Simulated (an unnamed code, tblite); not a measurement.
Cost and result up the ladder for (Me2Ga-mu-Br)2 (C4H12Br2Ga2) (20 atoms). The state is a singlet with charge 0. Geometry: r2SCAN-D4/def2-SVP.

Cartesian coordinates in Å:
```
Ga 0.248 1.395 1.037
C -1.020 1.418 2.524
C 1.712 2.542 0.434
Br -1.171 0.980 -1.039
Ga -0.241 -1.392 -1.043
C -1.709 -2.517 -0.410
C 1.011 -1.446 -2.543
Br 1.204 -0.967 1.014
H -0.487 1.397 3.488
H -1.640 2.328 2.489
H -1.684 0.542 2.474
H 2.492 2.610 1.209
H 1.343 3.558 0.221
H 2.163 2.134 -0.482
H -1.347 -3.532 -0.184
H -2.497 -2.590 -1.177
H -2.150 -2.091 0.503
H 1.691 -0.582 -2.503
H 1.613 -2.368 -2.510
H 0.467 -1.419 -3.500
```

The unnamed code on 4 threads of Arm Neoverse V2 on a shared host. Times are rough, summed over both states, and most runs start from the orbitals of an earlier one. PBE0-D4/def2-TZVP serves as the yardstick here, not as an exact answer. The other state is a doublet.

The xTB rows come from tblite. B3LYP takes the VWN-RPA correlation.

Raw xTB energies of ions are shifted by several eV.

```csv
level,functions,wall time,vertical IE (eV),difference from PBE0-D4/def2-TZVP (eV)
GFN2-xTB,64,-,13.11,4.02
GFN1-xTB,76,-,12.99,3.90
PBE-D4/def2-TZVP,388,29 s,8.55,-0.54
B3LYP-D4/def2-TZVP,388,72 s,9.03,-0.07
PBE0-D4/def2-TZVP (with forces),388,97 s,9.09,0.00
```
